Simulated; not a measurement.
Values are calculated unless marked as measured or tabulated.
Initial-state core-level shifts of the curium ion Cm2+ when its valence configuration changes from [Rn] 5f8. Code: a radial shooting solver on a logarithmic mesh with Libxc functionals. Model: Dirac Kohn-Sham, PBE, spin-unpolarised, spherical densities, finite nucleus; open shells fill j = l - 1/2 first; Fermi nuclear charge, rms radius 5.8153 fm. Shifts are changes of the shell-averaged eigenvalues in eV (positive: less bound); the change of the density at the nucleus, which sets a Mossbauer isomer shift, is in e/bohr^3, on a base of 8.671e+06.

valence               2s       2p       3p       4d  density at nucleus
5f7 7s1           -6.423   -6.404   -6.716   -6.688              +455.2
5f6 6d2           -9.652   -9.609  -10.377  -10.300              +253.7
5f5 6d2 7p1      -18.338  -18.265  -19.484  -19.279              +479.0
5f6 7p2          -15.552  -15.507  -16.203  -16.110              +381.9
5f7 7p1           -7.396   -7.376   -7.686   -7.662              +169.8
5f7 6d0.5 7p0.5   -5.990   -5.970   -6.301   -6.278              +143.0
5f7 6d1           -4.615   -4.595   -4.944   -4.921              +118.0
5f7.5 7p0.5       -3.587   -3.577   -3.723   -3.716               +79.8
5f7.5 6d0.5       -2.249   -2.239   -2.405   -2.397               +56.6

Cost: 10 timed runs behind this needed 0.18 to 0.21 s of wall time each (median 0.2 s), on one thread (processor not recorded).
